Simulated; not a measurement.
Reaction (ligand exchange at a Zn–C bond): `C[CH2][Zn][F]` + HBr → `[F][Zn][Br]` + `CC`

Calculated with an electronic-structure code (gas phase, PBE0-D4/def2-TZVP geometries, no zero-point term in ΔE). CBS: MP2 limit from def2 TZ/QZ plus the TZ coupled-cluster correction, frozen cores. This one scheme is used for every species. Functionals use def2-TZVPP. HSE06 is defined as in plane-wave codes. For Br outer-core shells are correlated without core-valence functions, which leaves a few kJ/mol of doubt a bond. Scalar relativity is left out up to krypton. Each species was taken in one conformer, which may not be the lowest.

`C[CH2][Zn][F]`:

```xyz
9

C    -0.571    0.997   -0.098
C     0.599    0.068    0.214
Zn    0.264   -1.806   -0.088
F    -0.038   -3.515   -0.362
H    -1.449    0.769    0.510
H    -0.307    2.042    0.097
H    -0.878    0.934   -1.145
H     1.474    0.337   -0.386
H     0.906    0.174    1.259
```

HBr:

Z-matrix (Å, degrees):
```
Br
H 1 1.420
```

`[F][Zn][Br]`:

Cartesian coordinates in Å:
```
F -0.768 -1.082 1.358
Zn -0.063 -0.089 0.112
Br 0.831 1.171 -1.470
```

`CC`:

Cartesian coordinates in Å:
```
C 0.314 0.681 0.121
C -0.314 -0.681 -0.121
H 1.184 0.608 0.778
H 0.647 1.138 -0.814
H -0.394 1.369 0.589
H -1.184 -0.608 -0.778
H -0.646 -1.138 0.814
H 0.394 -1.369 -0.589
```

| level | ΔE (kJ/mol) | difference from CCSD(T)/CBS |
| --- | --- | --- |
| LDA (SPW92) | -130.5 | 31.9 |
| HSE06-D4 | -155.4 | 7.0 |
| PBE-QIDH | -162.3 | 0.1 |
| BLYP | -143.5 | 18.9 |
| r2SCAN | -153.6 | 8.8 |
| PBE0 | -156.4 | 6.0 |
| HSE06 | -156.7 | 5.7 |
| HF/def2-SVP | -198.5 | -36.1 |
| MP2/def2-SVP | -163.0 | -0.6 |
| CCSD/def2-SVP | -166.1 | -3.7 |
| HF/def2-TZVPP | -203.5 | -41.1 |
| MP2/def2-TZVPP | -149.4 | 13.0 |
| SCS-MP2/def2-TZVPP | -154.4 | 8.0 |
| CCSD/def2-TZVPP | -158.3 | 4.1 |
| MP2/def2-QZVPP | -156.6 | 5.8 |
| MP2/CBS(def2) | -159.5 | 2.9 |
| CCSD(T)/CBS | -162.4 | 0 |

Q: What do rigid-rotor, harmonic-oscillator terms from PBE0-D4/def2-TZVP frequencies (298.15 K, 1 bar) make of the CCSD(T)/CBS value? (Best estimate.)

A: Computed: ΔZPE = +12.5 kJ/mol, ΔH = -151.1 kJ/mol, ΔS = -11 J/(mol·K), ΔG = -147.8 kJ/mol.

Largest T1 diagnostic among the species: 0.015.

From r2SCAN to r2SCAN0 (25 % exact exchange), in def2-TZVPP and without D4, ΔE moves by −10.6 kJ/mol. Leaving LDA and LC-ωPBE aside and taking each functional with its dispersion term where it has one, the values, not all of them listed here, spread over 31.4 kJ/mol, from BHLYP-D4 to PBE-D4. LDA lies +11.0 kJ/mol from PBE without D4. In def2-TZVPP, CCSD(T) changes the Hartree–Fock value by +51.2 kJ/mol (the triples alone add +6.1 kJ/mol) and MP2 by +54.1 kJ/mol.

Wall-clock times of runs on species here (2 to 9 atoms): CCSD(T)/def2-SVP single point (2 runs), 0.45 to 0.5 s each on 2 threads; PBE0-D4/def2-TZVPP single point (4 runs), 0.5 to 2.8 s each on 2 to 4 threads; BHLYP-D4/def2-TZVPP single point (4 runs), 0.4 to 2.7 s each on 2 to 4 threads; CCSD(T)/def2-TZVPP single point (2 runs), 0.89 to 6 s each on 2 threads; PBE0-D4/def2-TZVP relaxation (4 runs), 2.5 to 16 s each on 2 to 4 threads; CCSD(T)/def2-QZVPP single point (2 runs), 6.5 s to 4.8 min each on 2 threads. They ran on AMD EPYC 7R13 or Arm Neoverse V1 (where recorded). Some hosts were shared, so the times are rough. The program was a development build.
